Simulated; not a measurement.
Results of a calculation; reference values are marked as such.
Ionisation ladder of osmium, from Os I to Os XXII. Each ion is in the ground configuration listed by NIST, and IE = E(next ion) - E(this ion). Level of theory: non-relativistic Kohn-Sham, LDA (Slater exchange, Perdew-Wang correlation), spin-unpolarised, spherical densities, point nucleus; relativity is left out, which matters for an element this heavy (a radial shooting solver on a logarithmic mesh with Libxc functionals).

Os I: configuration [Xe] 4f14 5d6 6s2; IE, Delta-SCF (eV) 8.354; -e(HOMO) (eV) 5.212; HOMO 6s; <r> HOMO (bohr) 3.32; IE, NIST (eV) 8.438; kind exp.; error (eV) -0.084
Os II: configuration [Xe] 4f14 5d6 6s1; IE, Delta-SCF (eV) 15.070; -e(HOMO) (eV) 11.621; HOMO 6s; <r> HOMO (bohr) 3.06; IE, NIST (eV) 17; kind semi-emp.; error (eV) -1.930
Os III: configuration [Xe] 4f14 5d6; IE, Delta-SCF (eV) 29.953; -e(HOMO) (eV) 23.899; HOMO 5d; <r> HOMO (bohr) 1.67; IE, NIST (eV) 25; kind theory; error (eV) +4.953
Os IV: configuration [Xe] 4f14 5d5; IE, Delta-SCF (eV) 42.814; -e(HOMO) (eV) 36.204; HOMO 5d; <r> HOMO (bohr) 1.58; IE, NIST (eV) 41; kind theory; error (eV) +1.814
Os V: configuration [Xe] 4f14 5d4; IE, Delta-SCF (eV) 56.664; -e(HOMO) (eV) 49.587; HOMO 5d; <r> HOMO (bohr) 1.52; IE, NIST (eV) 55; kind theory; error (eV) +1.664
Os VI: configuration [Xe] 4f14 5d3; IE, Delta-SCF (eV) 71.361; -e(HOMO) (eV) 63.881; HOMO 5d; <r> HOMO (bohr) 1.46; IE, NIST (eV) 70; kind theory; error (eV) +1.261
Os VII: configuration [Xe] 4f14 5d2; IE, Delta-SCF (eV) 86.802; -e(HOMO) (eV) 78.965; HOMO 5d; <r> HOMO (bohr) 1.41; IE, NIST (eV) 85; kind theory; error (eV) +1.702
Os VIII: configuration [Xe] 4f14 5d1; IE, Delta-SCF (eV) 102.91; -e(HOMO) (eV) 94.749; HOMO 5d; <r> HOMO (bohr) 1.37; IE, NIST (eV) 102.0; kind semi-emp.; error (eV) +0.9
Os IX: configuration [Xe] 4f14; IE, Delta-SCF (eV) 167.92; -e(HOMO) (eV) 158.17; HOMO 5p; <r> HOMO (bohr) 1.13; IE, NIST (eV) 168.7; kind semi-emp.; error (eV) -0.8
Os X: configuration [Kr] 4d10 4f14 5s2 5p5; IE, Delta-SCF (eV) 187.72; -e(HOMO) (eV) 177.75; HOMO 5p; <r> HOMO (bohr) 1.11; IE, NIST (eV) 190; kind theory; error (eV) -2.3
Os XI: configuration [Kr] 4d10 4f14 5s2 5p4; IE, Delta-SCF (eV) 207.93; -e(HOMO) (eV) 197.76; HOMO 5p; <r> HOMO (bohr) 1.10; IE, NIST (eV) 213; kind theory; error (eV) -5.1
Os XII: configuration [Kr] 4d10 4f14 5s2 5p3; IE, Delta-SCF (eV) 228.52; -e(HOMO) (eV) 218.16; HOMO 5p; <r> HOMO (bohr) 1.08; IE, NIST (eV) 235; kind theory; error (eV) -6.5
Os XIII: configuration [Kr] 4d10 4f14 5s2 5p2; IE, Delta-SCF (eV) 292.68; -e(HOMO) (eV) 238.93; HOMO 5p; <r> HOMO (bohr) 1.07; IE, NIST (eV) 269; kind theory; error (eV) +23.7
Os XIV: configuration [Kr] 4d10 4f13 5s2 5p2; IE, Delta-SCF (eV) 227.44; -e(HOMO) (eV) 263.91; HOMO 5p; <r> HOMO (bohr) 1.04; IE, NIST (eV) 298; kind theory; error (eV) -70.6
Os XV: configuration [Kr] 4d10 4f14 5s2; IE, Delta-SCF (eV) 343.69; -e(HOMO) (eV) 313.03; HOMO 5s; <r> HOMO (bohr) 0.990; IE, NIST (eV) 322; kind theory; error (eV) +21.7
Os XVI: configuration [Kr] 4d10 4f13 5s2; IE, Delta-SCF (eV) 382.18; -e(HOMO) (eV) 339.88; HOMO 5s; <r> HOMO (bohr) 0.972; IE, NIST (eV) 367; kind theory; error (eV) +15.2
Os XVII: configuration [Kr] 4d10 4f12 5s2; IE, Delta-SCF (eV) 379.14; -e(HOMO) (eV) 367.43; HOMO 5s; <r> HOMO (bohr) 0.954; IE, NIST (eV) 410; kind theory; error (eV) -30.9
Os XVIII: configuration [Kr] 4d10 4f12 5s1; IE, Delta-SCF (eV) 402.55; -e(HOMO) (eV) 390.87; HOMO 5s; <r> HOMO (bohr) 0.944; IE, NIST (eV) 436; kind theory; error (eV) -33.5
Os XIX: configuration [Kr] 4d10 4f12; IE, Delta-SCF (eV) 479.35; -e(HOMO) (eV) 458.52; HOMO 4f; <r> HOMO (bohr) 0.490; IE, NIST (eV) 470; kind theory; error (eV) +9.3
Os XX: configuration [Kr] 4d10 4f11; IE, Delta-SCF (eV) 521.86; -e(HOMO) (eV) 500.39; HOMO 4f; <r> HOMO (bohr) 0.481; IE, NIST (eV) 520; kind theory; error (eV) +1.9
Os XXI: configuration [Kr] 4d10 4f10; IE, Delta-SCF (eV) 565.64; -e(HOMO) (eV) 543.54; HOMO 4f; <r> HOMO (bohr) 0.473; IE, NIST (eV) 570; kind theory; error (eV) -4.4
Os XXII: configuration [Kr] 4d10 4f9; IE, Delta-SCF (eV) 610.65; -e(HOMO) (eV) 587.94; HOMO 4f; <r> HOMO (bohr) 0.464; IE, NIST (eV) 620; kind theory; error (eV) -9.3

Reference values: NIST Atomic Spectra Database (exp. = measured, semi-emp. = semi-empirical, theory = theoretical value adopted there). Errors are taken from the NIST values before rounding. The ionisation energy per charge of the ion left behind rises most, in proportion, at Os IX ([Xe] 4f14), from 12.863 to 18.658 eV. Against the entries that are not theoretical the mean signed error is -3.0 % and the largest -11.4 %. Relativity is left out here, which matters for elements this heavy. Spin polarisation and multiplet splitting are left out, so open shells lie too high by an amount that depends on their filling. Where the value falls from one ion to the next, the NIST configurations are not the lowest of this model.

Beside tabulated values, note that spin-unpolarised runs miss the spin-polarisation part of the exchange energy of open shells.

Timing: 23 timed runs behind this took 0.08 to 2.5 s of wall time each (median 0.1 s), on one thread (processor not recorded).
